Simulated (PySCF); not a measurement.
CmC: energy against distance

Set-up: Cm ANO-RCC-VDZP, C ANO-RCC-VDZP; spin-free X2C with a Gaussian nucleus (PySCF 2.14). Energies in eV from Cm (5f7 6d1 7s2) + C in their ground configurations at the same level. All curves are PBE0. state 1: 2S+1 = 11, about 7.1 electrons in the 5f shell (Mulliken); state 2: Ms = 3 determinant of mixed spin, about 7.2 electrons in the 5f shell (Mulliken), a second solution, started from another occupation; state 3: Ms = 4 determinant of mixed spin, about 7.1 electrons in the 5f shell (Mulliken), a second solution, started from another occupation.

```json
{"R (Å)": "1.767", "state 1": "-2.243", "state 2": "-2.856", "state 3": "-2.383"}
{"R (Å)": "1.849", "state 1": "-2.960", "state 2": "-3.251", "state 3": "-2.889"}
{"R (Å)": "1.932", "state 1": "-3.368", "state 2": "-3.475", "state 3": "-3.181"}
{"R (Å)": "1.993", "state 1": "-3.517", "state 2": "-3.547", "state 3": "-3.285"}
{"R (Å)": "2.055", "state 1": "-3.558", "state 2": "-3.551", "state 3": "-3.309"}
{"R (Å)": "2.117", "state 1": "-3.515", "state 2": "-3.498", "state 3": "-3.266"}
{"R (Å)": "2.199", "state 1": "-3.355", "state 2": "-3.360", "state 3": "-3.127"}
{"R (Å)": "2.302", "state 1": "-3.042", "state 2": "-3.120", "state 3": "-2.863"}
{"R (Å)": "2.425", "state 1": "-2.573", "state 2": "-2.791", "state 3": "-2.476"}
{"R (Å)": "2.589", "state 1": "-1.938", "state 2": "-2.356", "state 3": "-1.952"}
```

**Question.** Put a parabola through the three lowest points of the state 1 curve and estimate Re, k and ωe (reduced mass 11.44 u; 1 eV/Å² = 0.16022 mdyn/Å; ωe = 1302.8·√(k/μ) cm⁻¹).

**Answer.** Through R = 1.993, 2.055, 2.117 Å the second-order coefficient is 10.9 eV/Å², so Re ≈ 2.054 Å, k ≈ 3.50 mdyn/Å and ωe ≈ 721 cm⁻¹. A polynomial fit of higher order to the unrounded PBE0 energies gives Re = 2.052 Å, k = 3.62 mdyn/Å, ωe = 733 cm⁻¹; anharmonicity and rounding make the difference.

The higher-order fit for each curve: state 1: Re = 2.052 Å, ωe = 733 cm⁻¹, De = 3.56 eV; state 2: Re = 2.027 Å, ωe = 623 cm⁻¹, minimum 3.56 eV below the ground-state fragments; state 3: Re = 2.044 Å, ωe = 657 cm⁻¹, minimum 3.31 eV below the ground-state fragments.

⟨S²⟩ of the unrestricted solution departs from its pure value on part of the curve, where spin states mix. Spin–orbit coupling is left out, which matters for elements this heavy, above all for dissociation energies. The state is the lowest single determinant that the PBE0 search found; with open d or f shells the true ground state can be another one.
